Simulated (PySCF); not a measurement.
# Finite-field polarisability of Pb⁺ (lead, charge +1)

[Xe] 4f14 5d10 6s2 6p1, 2P determinant. Calculation: PySCF 2.14, in aug-cc-pwCVDZ-PP with ECP60MDF; a scalar-relativistic core potential. Frozen: 5s2 5p6 5d10. Energy changes in a uniform field (μhartree):

```json
{"axis": "x", "F (au)": "0.0028", "HF": "-101.290", "MP2": "-99.435", "CCSD": "-98.317", "CCSD(T)": "-98.320"}
{"axis": "x", "F (au)": "0.0056", "HF": "-405.212", "MP2": "-397.792", "CCSD": "-393.323", "CCSD(T)": "-393.333"}
{"axis": "y", "F (au)": "0.0024", "HF": "-101.175", "MP2": "-100.543", "CCSD": "-99.683", "CCSD(T)": "-99.686"}
{"axis": "y", "F (au)": "0.0048", "HF": "-405.123", "MP2": "-402.597", "CCSD": "-399.146", "CCSD(T)": "-399.160"}
```

By symmetry the remaining axis equals x.

Question: Derive α along x at CCSD(T) from the two fields.

Answer: With ΔE = −αF²/2 − γF⁴/24, α = −(16 ΔE(F) − ΔE(2F))/(6F²) = 25.08 bohr³.

Question: And the mean polarisability at each level?

Answer: The components xx, yy, zz at CCSD(T) are 25.08, 34.60, 25.08, the third axis being equal by symmetry to one of the two computed. Means: HF 28.93, MP2 28.54, CCSD 28.25, CCSD(T) 28.25 bohr³.

Spin-orbit coupling, absent here, splits the open shell strongly.

A double-zeta set is small for polarisabilities.
